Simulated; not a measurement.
# Four-centre ligand exchange

Start structure (CH10FNSi2Zn, closed shell), relaxed at PBE0-D4/def2-TZVP:

```xyz
16
angstrom
Zn 0.3466 -0.7994 -0.3047
C 1.2089 -2.4809 -0.7188
N -0.5641 0.7912 -0.0782
Si -1.5859 1.2670 -1.3739
Si -0.4208 1.7662 1.3319
H 2.0808 -1.6532 1.7406
F 1.6652 -0.8502 1.9336
H 2.2968 -2.3739 -0.7524
H 0.9554 -3.2509 0.0157
H 0.8891 -2.8479 -1.6962
H -1.4991 0.2272 -2.4448
H -1.1927 2.5718 -1.9798
H -3.0181 1.3851 -0.9754
H 0.9712 2.2527 1.5478
H -1.3083 2.9575 1.1868
H -0.8249 1.0376 2.5674
```

The step: CH₉NSi₂Zn ([CH3][Zn][N]([SiH3])[SiH3]) + HF → ZnSi₂NH₆F ([F][Zn][N]([SiH3])[SiH3]) + CH₄; bonds formed: Zn1–F7, C2–H6; bonds broken: Zn1–C2, H6–F7. Program: an electronic-structure code. Basis: def2-TZVPP and def2-QZVPP. Cores are frozen in the correlated methods. The 3s and 3p shells of Cu and Zn are frozen; filled d shells are correlated. Extrapolation: Hartree–Fock as exp(−7.88 √X), correlation as X^−2.97. Energies below are by CCSD(T) at an estimated basis limit (MP2 extrapolated from triple and quadruple zeta, plus CCSD(T) − MP2 in triple zeta).

(1) What are the electronic barrier and the energy of the step, from the start structure to the end structure? (An estimate is asked for; the value comes from the calculation.)

The T1 diagnostic stays at or below 0.015.

Results:

(1) By the calculation: Barrier 16.28 kcal/mol; step energy -18.65 kcal/mol (downhill); reverse barrier, their difference, 34.93 kcal/mol. Barrier and step energy count from the start structure, the reverse barrier from the end structure.

The saddle point: One imaginary mode of 1067i cm⁻¹.
| pair | start (Å) | saddle (Å) | end (Å) |
| --- | --- | --- | --- |
| Zn1–F7 | 2.60 | 2.03 | 1.75 |
| C2–H6 | 2.74 | 1.40 | 1.09 |
| Zn1–C2 | 1.93 | 2.11 | 3.09 |
| H6–F7 | 0.92 | 1.19 | 2.59 |

Zero-point energy (harmonic, PBE0-D4): ZPE is 64.40 kcal/mol at the start and 62.67 kcal/mol at the saddle, so the barrier goes from 16.28 to 14.55 kcal/mol.

Labels in which every atom is bracketed show which atoms are joined, not bond orders.

For scale, one of the runs: CCSD(T)/def2-TZVPP, 381 basis functions, launched by `dft run in.yaml --threads 4 --pin off --events-out ev --progress --plain --max-ram 46080MiB --backend cuda --devices 0, --max-vram 37GiB`. Hardware: 4 CPU threads of an AMD EPYC 7R13 and a share of one NVIDIA H100, shared host. Wall time 13 s; peak host memory 0.92 GiB.
